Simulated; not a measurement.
Reaction (redistribution): `B[SiH2][SiH](N)F` + `FCOC[SiH3]` → `B[SiH2]C[SiH3]` + `N[SiH](F)OCF`

Gas-phase electronic energies from the program, PBE0-D4/def2-TZVP geometries. CBS: MP2 limit from def2 TZ/QZ plus the TZ coupled-cluster correction, frozen cores. DFT in def2-TZVPP. Each species was taken in one conformer, which may not be the lowest.

```
             level  ΔE (kcal/mol)  difference from CCSD(T)/CBS
         r2SCAN-D4          -48.7                          3.0
           PBE0-D4          -46.7                          5.0
           ωB97X-V          -49.1                          2.6
           ωB97M-V          -51.2                          0.5
            B2PLYP          -51.0                          0.7
            r2SCAN          -48.8                          2.9
              PBE0          -47.0                          4.7
     HF/def2-TZVPP          -56.8                         -5.1
    MP2/def2-TZVPP          -54.5                         -2.8
SCS-MP2/def2-TZVPP          -53.9                         -2.2
   CCSD/def2-TZVPP          -52.5                         -0.8
CCSD(T)/def2-TZVPP          -51.2                          0.5
     HF/def2-QZVPP          -57.3                         -5.6
SCS-MP2/def2-QZVPP          -54.4                         -2.7
      HF/CBS(def2)          -57.4                         -5.7
    CCSD/CBS(def2)          -52.9                         -1.2
       CCSD(T)/CBS          -51.7                            0
```

Largest T1 diagnostic among the species: 0.014.

From PBE to PBE0 (25 % exact exchange), in def2-TZVPP and without D4, ΔE moves by −4.3 kcal/mol. In def2-TZVPP, CCSD(T) changes the Hartree–Fock value by +5.6 kcal/mol (the triples alone add +1.2 kcal/mol) and MP2 changes it by +2.3 kcal/mol.

CCSD(T)/CBS has its own doubt, a few kJ/mol and more with outer-core shells, so smaller differences from it don't rank the levels.

Wall times of runs on species here (11 to 13 atoms): PBE0-D4/def2-TZVPP single point (4 runs), 2.9 to 5.5 s each; wB97X-V/def2-TZVPP single point (4 runs), 8 to 12 s each; B97M-V/def2-TZVPP single point, 11 s; MP2/def2-QZVPP single point (4 runs), 23 to 44 s each; PBE0-D4/def2-TZVP relaxation (4 runs), 24 to 64 s each; PBE0-D4/def2-TZVP vibrational analysis, 4.3 min. They ran on 4 threads of various Arm Neoverse and Intel Xeon processors. The hosts were shared, and the program was a development build.
